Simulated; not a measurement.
Calculated with an electronic-structure code (gas phase, PBE0-D4/def2-TZVP geometries, no zero-point term in ΔE). CCSD(T)/CBS is the MP2 limit (def2-TZVPP, def2-QZVPP) plus CCSD(T) − MP2 in def2-TZVPP, frozen cores. DFT in def2-TZVPP. B3LYP here is the variant with VWN-RPA as its local correlation; programs differ in this. For Ge outer-core shells are correlated without core-valence functions, which leaves a few kJ/mol of doubt a bond. Scalar relativity is left out up to krypton. One conformer a species, not always the lowest.

Reaction (formal exchange of groups at a Ge–C bond): `O=C[CH](Cl)[GeH3]` + `C=CC` → `C/C=[CH]/[GeH3]` + `O=CCCl`

CCSD(T)/CBS gives -3.7 kJ/mol.

(1) Another level gave -16.8 kJ/mol. Which?
A. HF/def2-TZVPP
B. B3LYP/def2-TZVPP
C. MP2/def2-TZVPP
D. LDA (SPW92)/def2-TZVPP

(2) What do rigid-rotor, harmonic-oscillator terms from PBE0-D4/def2-TZVP frequencies (298.15 K, 1 bar) make of the CCSD(T)/CBS value? (An estimate is asked.)

Largest T1 diagnostic among the species: 0.013.

## Answers

(1) A. HF/def2-TZVPP -16.8, MP2/def2-TZVPP -2.6, B3LYP -7.4, LDA (SPW92) 1.6 kJ/mol.

(2) The calculation gave: ΔZPE = +0.5 kJ/mol, ΔH = -2.9 kJ/mol, ΔS = 12 J/(mol·K), ΔG = -6.6 kJ/mol.

From BLYP to BHLYP (50 % exact exchange), in def2-TZVPP and without D4, ΔE moves by −3.8 kJ/mol. Leaving LDA and LC-ωPBE aside and taking each functional with its dispersion term where it has one, the values, not all of them listed here, spread over 5.8 kJ/mol, from ωB97X-V to BLYP-D4. LDA lies +5.1 kJ/mol from PBE without D4.

CCSD(T)/CBS has its own doubt, a few kJ/mol and more with outer-core shells, so smaller differences from it don't rank the levels.

Wall-clock times of runs on species here (7 to 12 atoms): BLYP-D4/def2-TZVPP single point (4 runs), 0.85 to 2.7 s each; PBE0-D4/def2-TZVPP single point (4 runs), 1.2 to 4.4 s each; PBE0-D4/def2-TZVP relaxation (4 runs), 16 to 39 s each; CCSD(T)/def2-TZVPP single point (4 runs), 11 s to 4.8 min each. They ran on 2 to 4 threads of Arm Neoverse V1 or Arm Neoverse V2 (where recorded). Some hosts were shared, so the times are rough. The program was a development build.
